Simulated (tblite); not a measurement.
Record of a relaxation.

C8H9NSi.
Numbering: `[CH:1]#[C:2][Si@@H:3]1[CH2:4][CH2:5][CH:6]=[C:7]([C:8]#[N:9])[CH2:10]1` (hydrogens: H11 on C1; H12 on Si3; H13, H14 on C4; H15, H16 on C5; H17 on C6; H18, H19 on C10)

Computed with GFN2-xTB (tblite), gas phase: L-BFGS steps from a force-field or distance-geometry start until the largest atomic force falls under 0.01 eV/Å. 8 of its 113 geometries are shown.

Step 0: E = -713.2345 eV, largest atomic force 2.320 eV/Å
```
atom  x, y, z in Å  |  force x, y, z in eV/Å
C1      3.435    1.795    0.716   -0.083   0.009   0.024
C2      2.351    1.263    0.700    1.663   0.805  -0.024
Si3     0.746    0.446    0.720   -0.809   0.826   1.189
C4      0.828   -1.353    0.354    1.564  -1.696   0.240
C5     -0.268   -1.697   -0.610   -0.927  -1.584  -1.023
C6     -1.549   -0.985   -0.373   -1.180  -0.597   0.378
C7     -1.663    0.336   -0.347   -0.571   1.351   0.058
C8     -2.924    0.998   -0.095    0.102  -0.184  -0.096
N9     -3.945    1.510    0.086    1.130  -0.495  -0.171
C10    -0.419    1.152   -0.573   -0.470   0.094  -0.973
H11     4.382    2.282    0.738   -0.397  -0.222  -0.031
H12     0.041    0.602    2.016    0.190   0.125  -0.035
H13     0.751   -1.982    1.294    0.121   0.652  -1.098
H14     1.801   -1.620   -0.156   -0.788   0.097   0.749
H15     0.038   -1.505   -1.666   -0.007   0.031   0.598
H16    -0.471   -2.798   -0.549    0.123   0.671  -0.178
H17    -2.467   -1.552   -0.193    0.409  -0.118  -0.144
H18    -0.081    0.883   -1.616   -0.132   0.701   0.901
H19    -0.596    2.232   -0.453    0.062  -0.466  -0.364
```

Step 16: E = -713.6164 eV, largest atomic force 0.110 eV/Å
```
atom  x, y, z in Å  |  force x, y, z in eV/Å
C1      3.479    1.831    0.723   -0.093  -0.057  -0.016
C2      2.399    1.302    0.719    0.086   0.024  -0.037
Si3     0.739    0.489    0.780    0.023   0.024   0.060
C4      0.804   -1.369    0.341    0.024   0.039   0.007
C5     -0.323   -1.754   -0.637    0.051  -0.008  -0.009
C6     -1.602   -1.034   -0.374   -0.025  -0.032  -0.044
C7     -1.665    0.304   -0.388   -0.023  -0.020   0.043
C8     -2.882    0.961   -0.126    0.037  -0.013  -0.027
N9     -3.868    1.510    0.083   -0.065   0.053   0.013
C10    -0.443    1.146   -0.568   -0.015   0.013   0.007
H11     4.425    2.292    0.717   -0.017  -0.002  -0.003
H12     0.117    0.697    2.095    0.040   0.031   0.029
H13     0.722   -1.972    1.246   -0.044   0.013  -0.012
H14     1.760   -1.627   -0.115    0.036  -0.032   0.024
H15     0.001   -1.499   -1.651    0.051   0.012  -0.026
H16    -0.485   -2.832   -0.609   -0.005  -0.035   0.005
H17    -2.493   -1.616   -0.200   -0.070  -0.048  -0.015
H18    -0.008    0.977   -1.555   -0.026   0.003  -0.028
H19    -0.687    2.202   -0.488    0.035   0.036   0.029
```

Step 32: E = -713.6362 eV, largest atomic force 0.094 eV/Å
```
atom  x, y, z in Å  |  force x, y, z in eV/Å
C1      3.491    1.823    0.666   -0.022  -0.022  -0.019
C2      2.418    1.282    0.638    0.028   0.025   0.011
Si3     0.751    0.496    0.791    0.043  -0.053   0.064
C4      0.775   -1.372    0.385    0.006   0.004   0.003
C5     -0.300   -1.748   -0.656    0.037   0.013   0.008
C6     -1.605   -1.057   -0.429    0.017  -0.012   0.006
C7     -1.686    0.279   -0.367   -0.020  -0.008  -0.085
C8     -2.901    0.951   -0.132   -0.020  -0.058   0.021
N9     -3.864    1.545    0.062   -0.031  -0.006  -0.006
C10    -0.475    1.147   -0.516    0.012  -0.016   0.008
H11     4.434    2.292    0.672    0.004  -0.006  -0.036
H12     0.242    0.766    2.142   -0.026  -0.013   0.007
H13     0.612   -1.960    1.289   -0.034   0.046   0.003
H14     1.753   -1.669    0.003   -0.021  -0.031  -0.001
H15     0.070   -1.469   -1.649    0.014   0.016   0.006
H16    -0.450   -2.830   -0.655    0.024   0.019  -0.013
H17    -2.489   -1.672   -0.335   -0.037   0.053   0.033
H18    -0.055    1.006   -1.514    0.009   0.054  -0.016
H19    -0.732    2.198   -0.402    0.017  -0.005   0.004
```

Step 48: E = -713.6654 eV, largest atomic force 0.194 eV/Å
```
atom  x, y, z in Å  |  force x, y, z in eV/Å
C1      3.514    1.774    0.463    0.004  -0.016  -0.021
C2      2.440    1.242    0.560    0.005  -0.025  -0.020
Si3     0.779    0.485    0.844   -0.049  -0.039   0.025
C4      0.689   -1.395    0.514   -0.029  -0.094  -0.002
C5     -0.224   -1.700   -0.693    0.056  -0.004  -0.003
C6     -1.562   -1.056   -0.529    0.055   0.010  -0.025
C7     -1.677    0.274   -0.399   -0.015  -0.079   0.079
C8     -2.933    0.875   -0.185   -0.027  -0.007  -0.017
N9     -3.941    1.394   -0.004   -0.013   0.005  -0.003
C10    -0.488    1.187   -0.403   -0.040   0.018  -0.050
H11     4.455    2.232    0.362    0.026   0.008  -0.021
H12     0.361    0.792    2.216   -0.026   0.016   0.051
H13     0.267   -1.891    1.395    0.128   0.023  -0.144
H14     1.675   -1.835    0.335   -0.134   0.056   0.049
H15     0.252   -1.312   -1.602   -0.007  -0.034   0.077
H16    -0.337   -2.782   -0.813    0.014   0.086   0.026
H17    -2.434   -1.697   -0.502    0.037   0.119  -0.018
H18    -0.062    1.215   -1.410    0.046  -0.035   0.022
H19    -0.785    2.206   -0.158   -0.032  -0.009  -0.003
```

Step 64: E = -713.6815 eV, largest atomic force 0.089 eV/Å
```
atom  x, y, z in Å  |  force x, y, z in eV/Å
C1      3.490    1.695    0.332   -0.044  -0.019   0.010
C2      2.421    1.182    0.537    0.063   0.061   0.017
Si3     0.752    0.488    0.932   -0.020   0.023  -0.031
C4      0.655   -1.384    0.573    0.016  -0.016   0.007
C5     -0.175   -1.659   -0.694    0.016   0.014   0.021
C6     -1.525   -1.032   -0.585   -0.001  -0.011  -0.033
C7     -1.672    0.286   -0.394    0.010   0.010  -0.017
C8     -2.956    0.843   -0.217   -0.026   0.016   0.002
N9     -3.994    1.308   -0.057    0.057  -0.007  -0.019
C10    -0.499    1.214   -0.324   -0.005   0.001  -0.004
H11     4.426    2.139    0.147   -0.005  -0.034  -0.019
H12     0.377    0.818    2.312   -0.004  -0.015   0.003
H13     0.188   -1.900    1.414    0.020  -0.011  -0.024
H14     1.644   -1.823    0.444    0.011   0.006   0.029
H15     0.358   -1.239   -1.555   -0.035  -0.039   0.023
H16    -0.271   -2.737   -0.847    0.004   0.056  -0.018
H17    -2.393   -1.672   -0.642   -0.016  -0.002   0.014
H18    -0.018    1.257   -1.306   -0.033  -0.003   0.018
H19    -0.817    2.226   -0.078   -0.007  -0.029   0.020
```

Step 80: E = -713.6867 eV, largest atomic force 0.029 eV/Å
```
atom  x, y, z in Å  |  force x, y, z in eV/Å
C1      3.475    1.642    0.261    0.002  -0.004   0.000
C2      2.400    1.192    0.555    0.002  -0.018  -0.013
Si3     0.736    0.498    0.974   -0.027  -0.006  -0.007
C4      0.654   -1.373    0.602   -0.001  -0.009  -0.009
C5     -0.144   -1.639   -0.688    0.010   0.004  -0.006
C6     -1.503   -1.028   -0.609    0.005  -0.007   0.006
C7     -1.674    0.283   -0.395    0.018   0.008  -0.002
C8     -2.964    0.831   -0.249   -0.007   0.000  -0.023
N9     -4.003    1.304   -0.118    0.010  -0.005  -0.002
C10    -0.518    1.228   -0.277    0.013   0.001   0.010
H11     4.417    2.037    0.006    0.007   0.004   0.006
H12     0.367    0.804    2.361    0.003   0.005  -0.012
H13     0.168   -1.903    1.423    0.012   0.014   0.004
H14     1.650   -1.805    0.497   -0.003   0.005   0.001
H15     0.405   -1.208   -1.532   -0.010   0.007   0.001
H16    -0.224   -2.715   -0.861   -0.008   0.024   0.009
H17    -2.363   -1.677   -0.704   -0.007  -0.005   0.010
H18    -0.030    1.311   -1.252   -0.012   0.010   0.022
H19    -0.859    2.226   -0.003   -0.008  -0.028   0.002
```

Step 96: E = -713.6883 eV, largest atomic force 0.012 eV/Å
```
atom  x, y, z in Å  |  force x, y, z in eV/Å
C1      3.476    1.608    0.220   -0.002  -0.003   0.001
C2      2.400    1.168    0.527    0.007   0.008   0.000
Si3     0.735    0.500    0.984    0.002   0.006   0.005
C4      0.649   -1.371    0.621   -0.003  -0.001  -0.008
C5     -0.125   -1.629   -0.683   -0.011   0.002  -0.003
C6     -1.491   -1.029   -0.618   -0.006   0.007  -0.003
C7     -1.675    0.279   -0.397    0.001   0.007  -0.003
C8     -2.971    0.820   -0.280   -0.007  -0.008  -0.001
N9     -4.012    1.292   -0.172   -0.003  -0.006  -0.006
C10    -0.535    1.239   -0.243    0.002   0.003   0.009
H11     4.419    1.992   -0.047    0.003  -0.003   0.002
H12     0.394    0.819    2.374    0.005  -0.002  -0.005
H13     0.144   -1.896    1.433    0.004   0.007   0.006
H14     1.643   -1.808    0.535    0.007  -0.001   0.001
H15     0.431   -1.180   -1.514    0.000  -0.009  -0.001
H16    -0.195   -2.702   -0.871   -0.007   0.002  -0.002
H17    -2.345   -1.683   -0.730    0.009   0.003   0.001
H18    -0.053    1.375   -1.215    0.001  -0.012   0.001
H19    -0.901    2.216    0.069   -0.004  -0.001   0.005
```

Step 112: E = -713.6889 eV, largest atomic force 0.004 eV/Å
```
atom  x, y, z in Å  |  force x, y, z in eV/Å
C1      3.486    1.598    0.218    0.001  -0.001   0.000
C2      2.404    1.171    0.522   -0.001  -0.002   0.001
Si3     0.739    0.505    0.983    0.000   0.003   0.001
C4      0.655   -1.366    0.619   -0.002   0.001   0.000
C5     -0.128   -1.628   -0.680    0.000  -0.001   0.001
C6     -1.492   -1.026   -0.616    0.000  -0.003  -0.002
C7     -1.678    0.282   -0.393    0.001  -0.001  -0.001
C8     -2.981    0.814   -0.293   -0.001  -0.001   0.001
N9     -4.029    1.274   -0.205    0.004  -0.001   0.001
C10    -0.542    1.244   -0.231   -0.002   0.000   0.001
H11     4.433    1.973   -0.047    0.000   0.001   0.000
H12     0.411    0.820    2.378    0.001  -0.002  -0.002
H13     0.158   -1.891    1.436    0.000   0.001  -0.001
H14     1.650   -1.801    0.527   -0.002   0.002  -0.001
H15     0.426   -1.186   -1.515    0.001   0.000   0.001
H16    -0.202   -2.702   -0.862   -0.001  -0.001   0.002
H17    -2.345   -1.679   -0.735    0.001   0.002  -0.001
H18    -0.064    1.391   -1.203   -0.002   0.000  -0.001
H19    -0.913    2.217    0.092    0.001   0.002   0.001
```

Q: Summarise the path.

A: The energy falls by 43.85 kJ/mol from step 0 to step 112; nine tenths of that is first reached at step 37. It rises by more than 0.2 meV at step 2. The largest force goes from 2.320 to 0.004 eV/Å. Among the bonds Si3–C4 changes most, from 1.837 to 1.908 Å; the atoms move by 0.487 Å rms after alignment.

Q: Follow the three bonds and two angles with the largest change from start to end.

A: 
| step | E above end (kJ/mol) | largest force (eV/Å) | Si3–C4 (Å) | C2–Si3 (Å) | C4–H13 (Å) | Si3–C10–C7 (°) | C10–Si3–H12 (°) |
| --- | --- | --- | --- | --- | --- | --- | --- |
| 0 | 43.85 | 2.320 | 1.837 | 1.801 | 1.135 | 101.9 | 105.5 |
| 5 | 13.35 | 1.427 | 1.892 | 1.840 | 1.094 | 102.1 | 107.0 |
| 10 | 8.85 | 0.286 | 1.909 | 1.844 | 1.087 | 102.1 | 107.7 |
| 15 | 7.14 | 0.084 | 1.912 | 1.851 | 1.092 | 102.9 | 108.6 |
| 19 | 6.61 | 0.100 | 1.908 | 1.845 | 1.088 | 103.5 | 109.2 |
| 24 | 6.01 | 0.090 | 1.911 | 1.850 | 1.090 | 103.9 | 110.1 |
| 29 | 5.43 | 0.108 | 1.910 | 1.846 | 1.090 | 104.7 | 110.2 |
| 34 | 4.83 | 0.113 | 1.910 | 1.851 | 1.090 | 105.0 | 109.9 |
| 39 | 4.00 | 0.113 | 1.912 | 1.848 | 1.091 | 106.7 | 109.9 |
| 44 | 2.89 | 0.108 | 1.910 | 1.854 | 1.090 | 107.0 | 110.0 |
| 49 | 2.09 | 0.082 | 1.910 | 1.848 | 1.092 | 107.1 | 110.2 |
| 54 | 1.63 | 0.065 | 1.910 | 1.851 | 1.091 | 107.1 | 110.3 |
| 58 | 1.26 | 0.073 | 1.913 | 1.851 | 1.091 | 107.6 | 110.5 |
| 63 | 0.79 | 0.077 | 1.909 | 1.851 | 1.092 | 107.7 | 111.1 |
| 68 | 0.54 | 0.041 | 1.909 | 1.851 | 1.091 | 108.5 | 111.8 |
| 73 | 0.37 | 0.051 | 1.909 | 1.850 | 1.091 | 108.6 | 112.1 |
| 78 | 0.24 | 0.035 | 1.911 | 1.852 | 1.091 | 108.4 | 112.0 |
| 83 | 0.16 | 0.030 | 1.909 | 1.851 | 1.091 | 108.6 | 111.8 |
| 88 | 0.11 | 0.018 | 1.908 | 1.851 | 1.091 | 108.8 | 111.7 |
| 93 | 0.07 | 0.017 | 1.908 | 1.851 | 1.091 | 108.8 | 111.7 |
| 97 | 0.05 | 0.014 | 1.908 | 1.851 | 1.091 | 108.9 | 111.7 |
| 102 | 0.03 | 0.020 | 1.908 | 1.851 | 1.091 | 109.1 | 111.7 |
| 107 | 0.01 | 0.014 | 1.909 | 1.851 | 1.091 | 109.1 | 111.8 |
| 112 | 0.00 | 0.004 | 1.908 | 1.851 | 1.091 | 109.2 | 111.7 |

The cost below is that of the whole relaxation. On Arm Neoverse N1, one thread (shared host), this took 1.7 s of wall time.
